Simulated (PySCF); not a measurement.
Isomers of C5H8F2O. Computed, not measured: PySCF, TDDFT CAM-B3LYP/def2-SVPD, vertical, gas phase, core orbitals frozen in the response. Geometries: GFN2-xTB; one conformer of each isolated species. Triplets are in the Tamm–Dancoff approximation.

A. `COC/C=C\C(F)F`
B. `CC[C@@](C)(F)C(=O)F`
C. `C=C[C@H](CF)OCF`
D. `O(CF)[C@H]1[C@@H](CC1)F`

Lowest singlet levels (six at most, fewer where fewer were computed) with oscillator strengths:

1. 207 nm (f 0.003); 153 nm (f 0.046); 148 nm (f 0.013); 141 nm (f 0.016); 138 nm (f 0.004); 134 nm (f 0.045); T1 5.41 eV
2. 167 nm (f 0.297); 159 nm (f 0.031); 156 nm (f 0.122); 153 nm (f 0.017); 148 nm (f 0.051); 145 nm (f 0.002); T1 4.49 eV
3. 186 nm (f 0.102); 171 nm (f 0.043); 168 nm (f 0.241); 162 nm (f 0.034); 159 nm (f 0.051); 155 nm (f 0.014); T1 4.23 eV
4. 154 nm (f 0.007); 150 nm (f 0.003); 146 nm (f 0.037); 142 nm (f 0.010); 140 nm (f 0.006); 137 nm (f 0.015); T1 7.78 eV

Question: Match each spectrum to its molecule.

Answer: 1 = B, 2 = C, 3 = A, 4 = D.
- A: S1 at 6.67 eV, HOMO→LUMO (96%); Löwdin shares by element: HOMO carbon 39% or more, oxygen 35% (atoms not listed hold the other 26%); LUMO carbon 74% or more (atoms not listed hold the other 26%); HOMO -9.08 and LUMO 0.51 eV.
- B: S1 at 5.98 eV, HOMO→LUMO (89%); Löwdin shares by element: HOMO oxygen 48%, carbon 20% or more, fluorine 10% or more (atoms not listed hold the other 21%); LUMO carbon 44% or more, oxygen 30%, fluorine 11% or more; HOMO -10.63 and LUMO 0.31 eV.
- C: S1 at 7.44 eV, HOMO→LUMO (84%), HOMO-1→LUMO (10%); Löwdin shares by element: HOMO carbon 84% or more (atoms not listed hold the other 16%); LUMO carbon 66% or more, hydrogen 6% or more (atoms not listed hold the other 28%); HOMO -9.36 and LUMO 0.95 eV.
- D: S1 at 8.04 eV, HOMO→LUMO (51%), HOMO→LUMO+1 (33%), HOMO→LUMO+2 (8%); Löwdin shares by element: HOMO oxygen 38%, carbon 29% or more, fluorine 9% or more (atoms not listed hold the other 24%); LUMO carbon 24% or more, hydrogen 23% or more (atoms not listed hold the other 53%); HOMO -9.67 and LUMO 1.39 eV.

Timing: 4 timed runs behind this (TDDFT CAM-B3LYP/def2-SVPD; inputs of 16 atoms) took 26 s to 2.6 min of wall time each, on one thread of various AMD EPYC, Arm Neoverse and Intel Xeon processors. The hosts were shared with other jobs.
